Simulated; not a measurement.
Basis-set extrapolation for `CC(=N)C[SiH3]` (PBE0-D4/def2-TZVP geometry, frozen core). Multiplicity 1, RHF reference.

```csv
,def2-TZVPP,def2-QZVPP
HF,-462.292121,-462.309330
MP2 correlation,-0.842250,-0.897531
CCSD(T) correlation,-0.933514,not run
```

Energies in hartree. Use E(X) = E(∞) + A·exp(−7.88·√X) for Hartree–Fock and E(X) = E(∞) + B·X^(−2.97) for correlation, with X = 3 and 4, and add CCSD(T) minus MP2 of the smaller set to the MP2 limit.

Task: What is the CCSD(T) energy at the basis-set limit?

Result: HF limit: -462.309330 + (-0.017209) × 0.13774 = -462.31170. MP2 limit: -0.897531 + (-0.055281) × 0.74074 = -0.93848. Higher-order term: -0.933514 − (-0.842250) = -0.09126. Total: -463.34144 hartree, 304.0 kJ/mol below CCSD(T)/def2-TZVPP.

Wall-clock times of runs on this molecule (14 atoms): PBE0-D4/def2-TZVPP single point, 5.5 s; CCSD(T)/def2-TZVPP single point, 5.3 min. They ran on 4 threads of Arm Neoverse V1. The hosts were shared with other jobs. The program was a development build.
